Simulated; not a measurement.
All-electron atom: Os21+ in [Kr] 4d9.75 4f9.25 (fractional occupations, a model configuration).

All-electron calculation, Dirac Kohn-Sham, B86b exchange with PBE correlation, spin-unpolarised, spherical densities, finite nucleus; open shells fill j = l - 1/2 first; Fermi nuclear charge, rms radius 5.4126 fm. Program: a radial shooting solver on a logarithmic mesh with Libxc functionals.

Energy parts (hartree):
| part | energy |
|---|---|
| total | -17100.0740 |
| kinetic | 19420.9498 |
| electron-nucleus | -41678.5698 |
| Hartree | 5478.0770 |
| exchange-correlation | -320.5311 |

Orbitals (lengths in bohr, moments of r in powers of bohr; r(90%) holds 90 % of the orbital's charge):
| orbital | occ. | eigenvalue (hartree) | r(90%) | <r> | <1/r> | <r^4> | small-component weight |
|---|---|---|---|---|---|---|---|
| 1s1/2 | 2 | -2731.022 | 0.0323 | 0.01774 | 90.42 | 5.125e-07 | 8.26e-02 |
| 2s1/2 | 2 | -492.5702 | 0.116 | 0.07426 | 22.09 | 0.00007584 | 1.88e-02 |
| 2p1/2 | 2 | -472.6058 | 0.102 | 0.06130 | 22.06 | 0.00004541 | 1.89e-02 |
| 2p3/2 | 4 | -416.3139 | 0.113 | 0.06949 | 18.32 | 0.00006776 | 1.69e-02 |
| 3s1/2 | 2 | -130.5244 | 0.284 | 0.1932 | 8.121 | 0.002768 | 6.24e-03 |
| 3p1/2 | 2 | -121.5778 | 0.276 | 0.1833 | 8.036 | 0.002429 | 6.18e-03 |
| 3p3/2 | 4 | -109.2737 | 0.297 | 0.1983 | 7.066 | 0.003259 | 5.63e-03 |
| 3d3/2 | 4 | -94.26364 | 0.269 | 0.1731 | 6.959 | 0.002187 | 5.51e-03 |
| 3d5/2 | 6 | -91.59737 | 0.275 | 0.1778 | 6.733 | 0.002391 | 5.36e-03 |
| 4s1/2 | 2 | -43.02285 | 0.606 | 0.4235 | 3.494 | 0.05844 | 2.17e-03 |
| 4p1/2 | 2 | -39.23150 | 0.615 | 0.4255 | 3.395 | 0.06173 | 2.09e-03 |
| 4p3/2 | 4 | -36.17002 | 0.657 | 0.4551 | 3.069 | 0.08008 | 1.89e-03 |
| 4d3/2 | 4 | -29.91333 | 0.679 | 0.4591 | 2.892 | 0.08983 | 1.72e-03 |
| 4d5/2 | 5.75 | -29.31919 | 0.692 | 0.4682 | 2.818 | 0.09668 | 1.67e-03 |
| 4f5/2 | 6 | -21.34134 | 0.726 | 0.4686 | 2.538 | 0.1142 | 1.38e-03 |
| 4f7/2 | 3.25 | -21.20510 | 0.731 | 0.4728 | 2.512 | 0.1178 | 1.36e-03 |

The highest occupied level is 4f7/2 at -577.02 eV. The electron density at the nucleus is 1.674e+06 e/bohr^3. The density falls to 0.001 e/bohr^3 at r = 1.46 bohr. Summed over all electrons, <r^2> = 7.312 bohr^2, which gives a Langevin (diamagnetic) susceptibility term of -5.79 x 10^-6 cm^3/mol.

Time and hardware: the calculation behind this took 0.13 s on one thread (processor not recorded).
